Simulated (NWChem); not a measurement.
# C4H6O; SMILES CC1=CCO1

```xyz
11

C      0.0516     1.8815     0.0149
C     -0.1067     0.4145     0.0024
C     -1.0446    -0.5289    -0.2020
C      0.0428    -1.5285     0.0703
O      0.9583    -0.4183     0.2666
H      0.3993     2.2234     1.0028
H      0.8055     2.1942    -0.7252
H     -0.9017     2.3734    -0.2175
H     -2.1015    -0.5605    -0.4498
H     -0.0369    -2.1310     0.9898
H      0.3763    -2.1607    -0.7687
```
Atoms are numbered in this order, from 1.

All runs: NWChem. Pople sets run with spherical d functions. Coordinates come from a PBE0/def2-SVP optimisation. Vzz is the largest principal value of the second derivative of the potential at the nucleus (NWChem prints the opposite sign); η is the asymmetry. Non-relativistic.

For level CAM-B3LYP/def2-SVP:

* **Vzz O5 (a.u.)**: -1.579

Question: How do the values read with level Hartree-Fock/6-31G* instead?

Answer: The vzz O5 (a.u.) comes out as -1.719.
